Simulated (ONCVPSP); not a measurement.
Pseudopotential generation for titanium: ONCV, PBE, scalar-relativistic.

| Quantity | Value |
| --- | --- |
| Element | titanium (Ti) |
| Generator | ONCVPSP 4.0.1 |
| Type | optimised norm-conserving Vanderbilt (ONCV) |
| Functional | PBE |
| Relativity | scalar-relativistic |
| Frozen core | [Ne] 3s2 |
| Valence charge | 10 |
| Reference configuration | 3p6 3d3 4s1 |
| Partial waves | 4s: rc 1.70 bohr, ncon 3, nbas 6, qcut 4.1 1/bohr, local; 3p: rc 1.70 bohr, ncon 4, nbas 9, qcut 8.9 1/bohr, 2 projectors, debl 2.7 Ha; 3d: rc 2.25 bohr, ncon 4, nbas 9, qcut 7.3 1/bohr, 2 projectors, debl 1.3 Ha |
| Local potential | the s channel |
| Core correction | Teter function, fcfact 4.25, rcfact 1.3 |

Q: Is a potential produced?

A: No. ONCVPSP 4.0.1 stopped with "ERROR pspot: first pseudo wave function has node, program will stop": the optimised pseudo-wave of the first projector has a node, so the radial equation cannot be inverted for a potential. It happened in the s channel.

Timing: the ONCVPSP run behind this lasted 0.31 s of wall time on one thread (processor not recorded).
